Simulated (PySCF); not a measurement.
Compound: CH9NOSi2.
SMILES with atom numbers: `[CH3:1][N:2]([SiH3:3])[SiH2:4][OH:5]` (hydrogens: H6, H7, H8 on C1; H9, H10, H11 on Si3; H12, H13 on Si4; H14 on O5)

Computed with PySCF 2.14.0, density-fitted response routines, TDDFT wB97X-D/def2-SVPD, vertical, gas phase, core orbitals frozen in the response. Isolated species at its GFN2-xTB geometry (one conformer only). Torsions of this conformer, `[CH3:1][N:2]([SiH3:3])[SiH2:4][OH:5]`: C1–N2–Si4–O5 -173°, H–O5–Si4–N2 47°.

Lowest singlets, with some entries withheld (?).

```csv
state,E (eV),f,"main configurations (H = HOMO, L = LUMO)"
S1,6.31,0.0025,"H→L (64%), H→L+1 (24%)"
S2,6.54,0.0055,"H→L+1 (67%), H→L (15%)"
S3,7.26,0.0019,"H→L+3 (50%), H→L+4 (19%), H→L+2 (9%)"
S4,7.32,0.047,"H→L+2 (69%), H→L+3 (16%)"
S5,?,0.031,"H→L+5 (56%), H→L+6 (25%)"
S6,?,0.012,"H→L+6 (48%), H→L+5 (31%)"
S7,?,0.0054,"H-1→L (56%), H→L+4 (10%)"
S8,?,0.0029,"H→L+4 (55%), H→L+3 (14%), H-1→L (10%)"
```

**Question.** Fill in the withheld entries.

**Answer.** 
- S5: E = 7.76 eV
- S6: E = 7.85 eV
- S7: E = 7.96 eV
- S8: E = 8.06 eV

**Question.** What is the mean static polarisability from the same response equations?

**Answer.** 74.6 au (11.06 Å³), with principal values 66.4, 76.5 and 81.1 au.

**Question.** Where do the lowest triplets lie (Tamm–Dancoff)?

**Answer.** T1 6.17 eV, H→L+1 (43%), H→L (42%); T2 6.38 eV, H→L+1 (46%), H→L (32%); T3 7.06 eV, H→L+3 (37%), H→L+2 (20%), H→L+4 (17%). E(S1) − E(T1) = +0.14 eV.

**Question.** How far apart are S5 and S8, in eV and cm⁻¹?

**Answer.** 8.062 − 7.763 = 0.299 eV, or about 2410 cm⁻¹.

Time: 25 s wall; peak memory 0.81 GiB. Hardware: an Arm Neoverse V1 with one thread, on a shared host.
